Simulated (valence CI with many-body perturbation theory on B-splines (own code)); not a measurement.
**Sensitivity of CI+MBPT for Pa LXX**

Computed by valence CI with perturbative core correlation (CI+MBPT): four valence electrons over a frozen Dirac-Fock core [Ar], radial functions for each j: 6 s, 6 p, 5 d, 5 f, 1 g, with the one-electron correlation potential Σ1, the two-electron term Σ2, the three-electron term Σ3, Breit, model QED; selected CI, second order for the rest, scaled by the run's own slope (own B-spline code, finite nucleus).

The last digits are not significant, and no measured levels were compared; by estimate large intervals hold to a few tenths of a per cent, small ones and those within an open d or f shell to about a per cent. The list stops below the first excitations out of the core. Only levels of the ground parity were solved; by the run's estimate the other parity begins above the list, which can be wrong where configurations are misplaced.

The reference run has the lowest level (3d3/2^4) J=0 and an ionisation energy of 8412.44 eV. Its largest variational space holds 7334 state functions.

Levels are named by their leading jj configuration (3d3/2^4 stands for four electrons in 3d with j = 3/2), which in mixed levels can hold well under half, so a name can repeat and another be missing.

Changed runs:
A. logarithmic knot step 0.27 → 0.4
B. averaging of valence orbitals over low configurations on → off
C. factor on the speed of light 1 → 100; QED terms on → off
D. scale of Σ1 1 → -1 (bad on purpose)

Excitation energies of the reference run in cm⁻¹, and shifts in cm⁻¹:

```csv
Level,Reference,A,B,D
(3d3/2^3 3d5/2) J=1,1464340,-2.8,+75,-7398
(3d3/2^3 3d5/2) J=4,1577900,-2.7,+42,-7432
(3d3/2^3 3d5/2) J=2,1631760,-2.8,+15,-7535
(3d3/2^3 3d5/2) J=3,1662430,-2.8,+11,-7535
Ionisation energy (eV),8412.44,-0.0046,+0.023,-5.53
```

Run C ends with another lowest level, (3d3/2^2 3d5/2^2) J=0, and an ionisation energy of 8247.18 eV.

Run times: 5 timed runs behind this needed 11 to 15 s of wall time each (median 13 s), on one thread of Arm Neoverse V2. The hosts were shared, so the times are rough.
